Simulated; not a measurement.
Task: The mean radii <r> (bohr) of the occupied orbitals of an atom or ion are listed with their occupations. Calculated with a radial shooting solver on a logarithmic mesh with Libxc functionals: scalar-relativistic Kohn-Sham, PBEsol, spin-polarised, spherical densities, finite nucleus; Fermi nuclear charge, rms radius of each element as measured or else 0.836 A^(1/3) + 0.57 fm.

| orbital | occ. | <r> |
|---|---|---|
| 1s | 2 | 0.01143 |
| 2s | 2 | 0.04787 |
| 2p | 6 | 0.04627 |
| 3s | 2 | 0.1225 |
| 3p | 6 | 0.1287 |
| 3d | 10 | 0.1173 |
| 4s | 2 | 0.2444 |
| 4p | 6 | 0.2600 |

Name the element and its charge. Open shells, if any, are filled with parallel spins first.

Result: Z = 103, lawrencium, charge +67: Lr67+ in [Kr]. The 1s radius gives Z: for a bare nucleus <r> = (2 gamma + 1)/(2Z) with gamma = sqrt(1 - (Z/c)^2), 0.01126 bohr for Z = 103, and screening makes it slightly larger (0.01143 here). The occupations add up to 36, and the charge is Z minus that.

Cost: the calculation behind this took 0.18 s of wall time on one thread (processor not recorded).
